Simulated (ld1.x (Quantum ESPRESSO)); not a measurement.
**Pseudopotential generation for vanadium (V): PAW, BLYP, scalar-relativistic.**

The input file (ld1.x (Quantum ESPRESSO) 7.5):

```
&input
   title='V', zed=23., rel=1, dft='BLYP', iswitch=3,
   config='[Ar] 3d3 4s2 4p0',
   nld=3, rlderiv=4.65, eminld=-2.0, emaxld=5.0, deld=0.02
 /
 &inputp
   pseudotype=3, lpaw=.true., tm=.true., lloc=-1, rcloc=3.10,
   nlcc=.true., new_core_ps=.true., rcore=1.50,
   which_augfun='BESSEL', rmatch_augfun=1.50,
   file_pseudopw='V.UPF', file_wfcaegen='ae.wfc', file_wfcncgen='nc.wfc', file_beta='beta', file_chi='chi', file_wfcusgen='us.wfc'
 /
6
4S  1  0   2.00   0.00  2.65  2.95  0.0
4S  1  0   0.00   0.15  2.65  2.95  0.0
4P  2  1   0.00   0.00  3.50  4.30  0.0
4P  2  1   0.00   0.30  3.50  4.30  0.0
3D  3  2   3.00   0.00  1.65  1.90  0.0
3D  3  2   0.00   0.20  1.65  1.90  0.0
 &test
   configts(1)='3d3 4s2 4p0'
 /
```

Command:

```bash
ld1.x < V.in > V.out
```

The program printed (shortened: banner, matrices, multipoles, cross overlaps and the repeated all-electron block are left out):

```
Program LD1 v.7.5
     --------------------------- All-electron run ----------------------------

     V
     scalar relativistic calculation

     atomic number is 23.00
     dft =BLYP   lsd =0 sic =0 latt =0  beta=0.20 tr2=1.0E-14
     Exchange-correlation= BLYP
                           (   1   3   1   3   0   0   0)
     mesh =1181 r(mesh) = 100.93793 a.u. xmin = -7.00 dx = 0.01250
     1 Ry =  13.60569312 eV, c = 137.03599908

     n l     nl                  e(Ry)          e(Ha)          e(eV)
     1 0     1S 1( 2.00)      -394.4435      -197.2217     -5366.6769
     2 0     2S 1( 2.00)       -44.2899       -22.1450      -602.5953
     2 1     2P 1( 6.00)       -36.9936       -18.4968      -503.3231
     3 0     3S 1( 2.00)        -5.1404        -2.5702       -69.9387
     3 1     3P 1( 6.00)        -3.2207        -1.6103       -43.8197
     3 2     3D 1( 3.00)        -0.3710        -0.1855        -5.0472
     4 0     4S 1( 2.00)        -0.3371        -0.1686        -4.5868
     4 1     4P 1( 0.00)        -0.0982        -0.0491        -1.3365

     final scf error:  7.2E-15 reached in  27 iterations

     Etot =   -1898.578884 Ry,    -949.289442 Ha,  -25831.481662 eV

     Ekin =    1916.281509 Ry,     958.140754 Ha,   26072.338142 eV
     Encl =   -4518.281879 Ry,   -2259.140940 Ha,  -61474.356690 eV
     Eh   =     794.219850 Ry,     397.109925 Ha,   10805.911558 eV
     Exc  =     -90.798364 Ry,     -45.399182 Ha,   -1235.374672 eV

     normalization and overlap integrals

     s(1S/1S) =  1.000000  <r> =   0.0664  <r2> =    0.0059  r(max) =   0.0435
     s(2S/2S) =  1.000000  <r> =   0.3083  <r2> =    0.1124  r(max) =   0.2565
     s(2P/2P) =  1.000000  <r> =   0.2741  <r2> =    0.0926  r(max) =   0.2074
     s(3S/3S) =  1.000000  <r> =   0.9485  <r2> =    1.0388  r(max) =   0.8204
     s(3P/3P) =  1.000000  <r> =   1.0169  <r2> =    1.2205  r(max) =   0.8411
     s(3D/3D) =  1.000000  <r> =   1.4502  <r2> =    2.8588  r(max) =   0.8843
     s(4S/4S) =  1.000000  <r> =   3.3472  <r2> =   13.0019  r(max) =   2.7237
     s(4P/4P) =  1.000000  <r> =   4.8360  <r2> =   27.9833  r(max) =   3.6767

     ------------------------ End of All-electron run ------------------------

     --------------------- Generating PAW atomic setup --------------------

      Generating local potential from pseudized AE potential:
      Matching radius rcloc =   3.1000

      Local pseudo, rcloc= 3.125 Estimated cut-off energy=     2.49 Ry

      Computing core charge for nlcc:

       r > 1.51 : true rho core
      Core charge pseudized with two Bessel functions
      Integrated core pseudo-charge :   8.65
      Wfc-us  4S rcutus= 2.973  Estimated cut-off energy=     5.16 Ry
      Wfc-us  4S rcutus= 2.973  Estimated cut-off energy=     6.15 Ry
      Wfc-us  4P rcutus= 4.325  Estimated cut-off energy=     4.09 Ry
      Wfc-us  4P rcutus= 4.325  Estimated cut-off energy=     5.66 Ry
      Wfc-us  3D rcutus= 1.896  Estimated cut-off energy=    32.19 Ry
      Wfc-us  3D rcutus= 1.896  Estimated cut-off energy=    39.36 Ry

     Required augmentation: BESSEL   radius:    1.500000
     Suggested rho cutoff for augmentation:  43.34 Ry

     Estimated PAW energy =  -97.587822 Ryd

     ------------------- End of pseudopotential generation -------------------

     Computing logarithmic derivative in   4.63333
     Computing logarithmic derivative in   4.63333
     Computing the partial wave expansion
     R is outside the sphere for l=    0 j= 0.00
     R is outside the sphere for l=    0 j= 0.00
     R is outside the sphere for l=    1 j= 0.00
     R is outside the sphere for l=    1 j= 0.00
     R is outside the sphere for l=    2 j= 0.00
     R is outside the sphere for l=    2 j= 0.00

     ---------------------- Testing the pseudopotential ----------------------

     V
     scalar relativistic calculation

     atomic number is 23.00   valence charge is  5.00
     dft = SLA  LYP  B88  BLYP   lsd =0 sic =0 latt =0  beta=0.20 tr2=1.0E-14
     mesh =1181 r(mesh) = 100.93793 xmin = -7.00 dx = 0.01250

     n l     nl             e AE (Ry)        e PS (Ry)    De AE-PS (Ry)
     3 2     3D   1( 3.00)       -0.37096       -0.37096        0.00000
     1 0     4S   1( 2.00)       -0.33713       -0.33713        0.00000
     2 1     4P   1( 0.00)       -0.09823       -0.09823        0.00000

     eps = 1.5E-16  iter =  4

     Etot =   -1898.578884 Ry,    -949.289442 Ha,  -25831.481662 eV
     Etotps =   -97.587822 Ry,     -48.793911 Ha,   -1327.749962 eV

     Ekin =      30.677922 Ry,      15.338961 Ha,     417.394386 eV
     Encl =     -48.485870 Ry,     -24.242935 Ha,    -659.683872 eV
     Ehrt =      11.018489 Ry,       5.509245 Ha,     149.914180 eV
     Ecxc =     -90.798363 Ry,     -45.399181 Ha,   -1235.374657 eV
     (Ecc =     -12.856253 Ry,      -6.428126 Ha,    -174.918231 eV)

     ---------------------- End of pseudopotential test ----------------------
```

Generation and configuration tests took about 1.9 s on one core of a shared server CPU.
